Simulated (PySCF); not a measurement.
## Basis-set dependence of excited states

Compound: C₂H₉NSeSi.
SMILES: `CN(C)[SiH2][SeH]`

TDDFT with PBE0 (PySCF), vertical singlets, core orbitals frozen in the response, spherical d and f functions. Isolated species at its PBE0-D3(BJ)/def2-SVP geometry (one conformer only). Relativistic effects, spin–orbit coupling among them, are left out although an element past zinc is present.

| basis | functions | diffuse | S1 (eV) | S2 (eV) | S3 (eV) | S4 (eV) | S5 (eV) | LUMO (eV) | α (au) |
| --- | --- | --- | --- | --- | --- | --- | --- | --- | --- |
| 6-31G* | 110 | no | 5.54 | 5.75 | 6.03 | 6.28 | 6.35 | 0.45 | 74.5 |
| def2-SVP | 137 | no | 5.48 | 5.71 | 6.18 | 6.26 | 6.45 | 0.33 | 76.8 |
| def2-SVPD | 197 | yes | 5.19 | 5.40 | 5.62 | 5.87 | 5.96 | -0.14 | 91.9 |
| aug-cc-pVDZ | 213 | yes | 5.00 | 5.24 | 5.38 | 5.62 | 5.73 | -0.40 | 93.5 |
| def2-TZVP | 232 | no | 5.32 | 5.54 | 5.85 | 6.00 | 6.15 | 0.05 | 87.1 |
| def2-TZVPD | 292 | yes | 5.11 | 5.33 | 5.53 | 5.80 | 5.84 | -0.28 | 93.1 |

**Question.** How much do these states and the polarisability depend on the basis?

**Answer.** States are compared by their number. Against the largest diffuse basis here (def2-TZVPD, itself not a converged limit), sets without diffuse functions differ by up to 0.43 eV in S1 and 0.61 eV in S5; the smaller diffuse sets differ by up to 0.11 and 0.12 eV. State by state, the largest deviation of a set without diffuse functions is S1 0.43, S2 0.42, S3 0.65, S4 0.48, S5 0.61 eV. The same number needn't mean the same state in each row. Against def2-TZVPD the polarisability deviates by -20% in 6-31G*, -18% in def2-SVP, -1% in def2-SVPD, 0% in aug-cc-pVDZ, -6% in def2-TZVP.

Without π bonds the low states may be Rydberg-like; a valence basis with one diffuse set may place them up to an eV too high.

Wall times with 14 atoms in the input: TDDFT PBE0/6-31G*, 15 s; TDDFT PBE0/def2-SVP, 20 s; TDDFT PBE0/aug-cc-pVDZ, 44 s; TDDFT PBE0/def2-TZVP, 48 s; TDDFT PBE0/def2-TZVPD, 74 s; TDDFT PBE0/def2-SVPD, 1.7 min. They ran on one thread of Arm Neoverse V1. The times give a sense of scale, and aren't a controlled comparison. The hosts were shared with other jobs.
